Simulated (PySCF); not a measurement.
# Removal energies of Sg⁷⁰⁺ from EOM-IP-GCCSD

Reference: closed-shell Sg⁷⁰⁺, [Kr]; one electron is removed. Calculated with PySCF 2.14, two-component X2C-1e with screened spin-orbit coupling, an even-tempered Gaussian basis (17 s from 6.2 bohr⁻², ratio 2.6; 16 p from 8 bohr⁻², ratio 2.6; 11 d from 8 bohr⁻², ratio 2.6; 5 f from 8.2 bohr⁻², ratio 2.8); frozen [Ar] 3d10; the 110 highest virtual spinors dropped; of the others 74 kept and the rest restored at second order. No Breit or QED terms. Binding energies in eV.

| level | Koopmans |
| --- | --- |
| 4p1/2 | 6084.5 |
| 4p3/2 | 5406.5 |

How does correlation move these levels?

4p1/2: second order 6083.9, EOM-CCSD 6083.6; 4p3/2: second order 5407.9, EOM-CCSD 5408.0.

For comparison, the ionisation energy of Sg⁷⁰⁺ is 5410 ± 60 eV (theoretical estimate listed by NIST; NIST Atomic Spectra Database, ionization energies).

Timing: the PySCF run behind this took 2.4 s of wall time on one thread of Arm Neoverse V2. The host was shared, so the time is rough. Work shared with other runs, such as the integrals, isn't counted.
